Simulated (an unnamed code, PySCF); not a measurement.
C2H7ClSi, SMILES C[SiH](C)Cl. Atoms are numbered in the order given.

```xyz
11

Si    -0.1904    -0.2299    -0.4703
C      1.2484    -1.4194    -0.5223
C     -1.6639    -0.9443     0.4275
Cl     0.4216     1.4930     0.5442
H     -0.5703     0.1974    -1.8488
H      0.9742    -2.3354    -1.0718
H      2.1192    -0.9686    -1.0232
H      1.5534    -1.7086     0.4961
H     -2.4881    -0.2163     0.4812
H     -2.0352    -1.8436    -0.0917
H     -1.3938    -1.2295     1.4569
```

Geometry optimised at r2SCAN-D4/def2-SVP.

Two levels are set side by side: PBE-D3(BJ)/def2-SVP (unnamed code) and r2SCAN-D4/def2-SVP (unnamed code). Each level has its own optimised geometry; the coordinates shown are those of the second. Frequencies come from the Hessian of PySCF at each geometry. Differences are taken from unrounded values.

```csv
quantity,r2SCAN-D4
mean bond length (Å),1.393
bond Si1–C2 (Å),1.868
bond Si1–C3 (Å),1.868
bond Si1–Cl4 (Å),2.091
bond Si1–H5 (Å),1.492
bond C2–H6 (Å),1.103
bond C2–H7 (Å),1.101
bond C2–H8 (Å),1.102
bond C3–H9 (Å),1.101
bond C3–H10 (Å),1.103
bond C3–H11 (Å),1.102
highest harmonic wavenumber (cm⁻¹),3151
mean harmonic wavenumber (cm⁻¹),1359
zero-point energy (kcal/mol),52.44
```

What does PBE-D3(BJ) give, and how far is it from r2SCAN-D4? (The exact figures need the calculation; the answer reports its results.)


```
quantity                            PBE-D3(BJ)  PBE-D3(BJ) minus r2SCAN-D4
----------------------------------  ----------  --------------------------
mean bond length (Å)                     1.402                       0.009
bond Si1–C2 (Å)                          1.879                       0.012
bond Si1–C3 (Å)                          1.879                       0.012
bond Si1–Cl4 (Å)                         2.099                       0.008
bond Si1–H5 (Å)                          1.504                       0.012
bond C2–H6 (Å)                           1.110                       0.007
bond C2–H7 (Å)                           1.108                       0.007
bond C2–H8 (Å)                           1.109                       0.007
bond C3–H9 (Å)                           1.108                       0.007
bond C3–H10 (Å)                          1.110                       0.007
bond C3–H11 (Å)                          1.109                       0.007
highest harmonic wavenumber (cm⁻¹)        3087                         -64
mean harmonic wavenumber (cm⁻¹)           1325                         -33
zero-point energy (kcal/mol)             51.15                       -1.29
```
